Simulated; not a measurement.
Values are calculated unless marked as measured or tabulated.
The einsteinium ion Es2+, 97 electrons, occupied as [Rn] 5f11.

Level of theory: Dirac Kohn-Sham, PBEsol, spin-unpolarised, spherical densities, finite nucleus; open shells are shared between the two j in proportion to 2j + 1; Fermi nuclear charge, rms radius 5.85 fm (estimated from 0.836 A^(1/3) + 0.57 fm) (a radial shooting solver on a logarithmic mesh with Libxc functionals).

Energy parts (eV):
| part | energy |
|---|---|
| total | -924123.75 |
| kinetic | 1180845.00 |
| electron-nucleus | -2430088.34 |
| Hartree | 339858.59 |
| exchange-correlation | -14739.01 |

Orbitals (lengths in bohr, moments of r in powers of bohr; <r^-3> diverges for s and p1/2; r(max) is where P^2 peaks):
| orbital | occ. | eigenvalue (eV) | <r> | r(max) | <r^-3> |
|---|---|---|---|---|---|
| 1s1/2 | 2 | -138558.5 | 0.01221 | 0.007069 | - |
| 2s1/2 | 2 | -26639.10 | 0.05033 | 0.04327 | - |
| 2p1/2 | 2 | -25794.74 | 0.04025 | 0.03013 | - |
| 2p3/2 | 4 | -20248.61 | 0.05149 | 0.04002 | 46270 |
| 3s1/2 | 2 | -6888.110 | 0.1315 | 0.1227 | - |
| 3p1/2 | 2 | -6493.056 | 0.1229 | 0.1129 | - |
| 3p3/2 | 4 | -5190.846 | 0.1430 | 0.1324 | 11860 |
| 3d3/2 | 4 | -4565.878 | 0.1227 | 0.1011 | 2127 |
| 3d5/2 | 6 | -4313.612 | 0.1285 | 0.1062 | 1562 |
| 4s1/2 | 2 | -1836.465 | 0.2840 | 0.2720 | - |
| 4p1/2 | 2 | -1652.558 | 0.2809 | 0.2671 | - |
| 4p3/2 | 4 | -1300.601 | 0.3194 | 0.3040 | 3258 |
| 4d3/2 | 4 | -1009.040 | 0.3133 | 0.2906 | 557.5 |
| 4d5/2 | 6 | -946.1878 | 0.3244 | 0.3009 | 397.3 |
| 4f5/2 | 6 | -561.8654 | 0.3076 | 0.2515 | 102.5 |
| 4f7/2 | 8 | -544.5197 | 0.3129 | 0.2559 | 94.94 |
| 5s1/2 | 2 | -430.4640 | 0.5786 | 0.5544 | - |
| 5p1/2 | 2 | -354.7694 | 0.5962 | 0.5658 | - |
| 5p3/2 | 4 | -264.2716 | 0.6775 | 0.6396 | 832.4 |
| 5d3/2 | 4 | -153.2377 | 0.7428 | 0.6784 | 121.6 |
| 5d5/2 | 6 | -139.8256 | 0.7709 | 0.7017 | 84.89 |
| 6s1/2 | 2 | -72.1966 | 1.281 | 1.166 | - |
| 6p1/2 | 2 | -49.8344 | 1.427 | 1.265 | - |
| 6p3/2 | 4 | -35.9646 | 1.697 | 1.483 | 117.8 |
| 5f5/2 | 4.71429 | -19.8697 | 1.126 | 0.8403 | 11.25 |
| 5f7/2 | 6.28571 | -18.0735 | 1.168 | 0.8584 | 10.00 |

The highest occupied level is 5f7/2 at -18.074 eV. Summed over all electrons, <r^2> = 53.41 bohr^2, which gives a Langevin (diamagnetic) susceptibility term of -42.3 x 10^-6 cm^3/mol.

The run behind this took 0.15 s (wall time) on one thread (processor not recorded).
